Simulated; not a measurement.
Results of a calculation; reference values are marked as such.
Species: Si I. Configuration: [Ne] 3s2 3p2.

Level of theory: scalar-relativistic Kohn-Sham, exchange-only r2SCAN, spin-polarised, spherical densities, finite nucleus; open shells are filled with parallel spins first; meta-GGA in the generalised Kohn-Sham scheme; Fermi nuclear charge, rms radius 3.1224 fm (a radial shooting solver on a logarithmic mesh with Libxc functionals).

Energy parts (eV):
total: -7877.416
kinetic: 7908.785
electron-nucleus: -18828.621
Hartree: 3595.090
exchange: -552.669

Orbitals (lengths in bohr, moments of r in powers of bohr):
| orbital | occ. | eigenvalue (eV) | <1/r> | <r> |
|---|---|---|---|---|
| 1s up | 1 | -1797.003 | 13.64 | 0.1113 |
| 1s down | 1 | -1796.802 | 13.64 | 0.1112 |
| 2s up | 1 | -142.9607 | 2.594 | 0.5652 |
| 2s down | 1 | -142.8006 | 2.592 | 0.5653 |
| 2p up | 3 | -96.8029 | 2.462 | 0.5367 |
| 2p down | 3 | -96.5232 | 2.461 | 0.5364 |
| 3s up | 1 | -11.6123 | 0.6084 | 2.207 |
| 3s down | 1 | -8.7537 | 0.6154 | 2.200 |
| 3p up | 2 | -4.3444 | 0.4838 | 2.758 |
| 3p down | 0 | -1.5429 | 0.4824 | 2.786 |

The highest occupied level is 3p up at -4.344 eV. Spin moment in Bohr magnetons: 2. For comparison, the ionisation energy in NIST's Atomic Spectra Database is 8.152 eV (measured). In exact Kohn-Sham theory the highest level is minus the ionisation energy, but local and semilocal functionals leave it too shallow, through self-interaction and a potential that decays too fast; potentials with the right tail come closer.

The calculation behind this needed 0.21 s of wall time on one thread of Intel Xeon Platinum 8259CL. The host was shared with other jobs, which can slow a run.
